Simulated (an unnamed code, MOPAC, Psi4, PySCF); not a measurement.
System: C3H8S, charge 0, multiplicity 1. SMILES: CCCS
Coordinates optimised at B3LYP-D3(BJ)/def2-TZVP (unnamed code):
```xyz
12

C     -2.4057     0.1959    -0.1095
C     -0.9818     0.3628     0.4177
C      0.0462    -0.3022    -0.4884
S      1.7678    -0.2020     0.1171
H     -2.6783    -0.8597    -0.1806
H     -3.1274     0.6822     0.5488
H     -2.5142     0.6342    -1.1043
H     -0.7434     1.4264     0.5089
H     -0.8972    -0.0589     1.4217
H     -0.0003     0.1052    -1.4992
H     -0.1489    -1.3738    -0.5657
H      1.8724     1.1370     0.0777
```

Quantity: vertical ionisation energy to the doublet, in eV. Conventions: 6-311+G** with 5d, 6d on Na to Ar in the unnamed code; non-relativistic; dispersion terms only where a functional's name holds one; open shells spin-unrestricted; each state is the SCF solution reached for its charge and spin; spin-orbit terms left out; 6-31G* and kin with 6d, 5d where marked. Ab initio and DFT rows: single points at B3LYP-D3(BJ) geometries (unnamed code). Semi-empirical rows: differences of heats of formation at the shared geometry for vertical values.

```csv
level,program,vertical ionisation energy to the doublet (eV)
PM3,MOPAC,9.01
MNDO,MOPAC,9.36
HF/6-31G*,unnamed code,8.16
HF/6-311+G**,unnamed code,8.14
B3LYP/3-21G,unnamed code,9.23
B3LYP/6-31G*,unnamed code,9.07
B3LYP/6-311+G**,unnamed code,9.16
M06-2X/6-31G* (5d),PySCF,9.24
wB97X-D/6-31G*,Psi4,9.17
PBE/def2-TZVPD,unnamed code,8.97
PBE0/def2-TZVPD,unnamed code,9.07
wB97X-V/def2-TZVPD,unnamed code,9.20
```

No value to compare with is used here. The 9 habitual levels span 8.14 (HF/6-311+G**) to 9.36 eV (MNDO); wB97X-V/def2-TZVPD gives 9.20.

The levels are drawn from those run, B3LYP/6-31G* more often than the rest, none by its result; left out are runs that failed, that the program found above a lower state of the same kind, or whose <S^2> lies over 0.5 above the pure value.
